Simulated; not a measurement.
Results of a calculation; reference values are marked as such.
Te1.75+, 50.25 electrons, occupied as [Kr] 4d10 5s2 5p(up 2.25, down 0) (fractional occupations, a model configuration).

Level of theory: scalar-relativistic Kohn-Sham, PBE, spin-polarised, spherical densities, point nucleus (a radial shooting solver on a logarithmic mesh with Libxc functionals).

Energy parts (eV):
total: -184866.000
kinetic: 193699.969
electron-nucleus: -446379.454
Hartree: 72577.499
exchange-correlation: -4764.014

Orbitals (lengths in bohr, moments of r in powers of bohr; r(max) is where P^2 peaks):
orbital  occ.  eigenvalue (eV)   <1/r>     <r^2>   r(max)
1s up       1        -31646.18   55.58  0.001048  0.01794
1s down     1        -31646.10   55.58  0.001048  0.01794
2s up       1        -4867.091   12.72   0.01694   0.1013
2s down     1        -4867.061   12.72   0.01694   0.1013
2p up       3        -4370.767   12.19   0.01340  0.08123
2p down     3        -4370.709   12.18   0.01340  0.08123
3s up       1        -981.9614   4.545    0.1186   0.2926
3s down     1        -981.8994   4.545    0.1186   0.2926
3p up       3        -820.6407   4.323    0.1189   0.2863
3p down     3        -820.5696   4.323    0.1189   0.2863
3d up       5        -576.7790   4.088    0.1043   0.2379
3d down     5        -576.7121   4.088    0.1043   0.2379
4s up       1        -181.0729   1.822    0.6607   0.7009
4s down     1        -180.9191   1.822    0.6603   0.7011
4p up       3        -131.0883   1.664    0.7689   0.7379
4p down     3        -130.9238   1.664    0.7673   0.7381
4d up       5         -58.3340   1.368     1.109   0.8107
4d down     5         -58.0336   1.374     1.094   0.8104
5s up       1         -31.0786  0.6493     4.464    1.770
5s down     1         -29.2320  0.6564     4.431    1.748
5p up    2.25         -20.8690  0.5408     6.300    2.063
5p down     0         -18.9189  0.5394     6.432    2.049

The highest occupied level is 5p up at -20.869 eV. Spin moment in Bohr magnetons: 2.25.

The run behind this needed 0.3 s of wall time on one thread (processor not recorded).
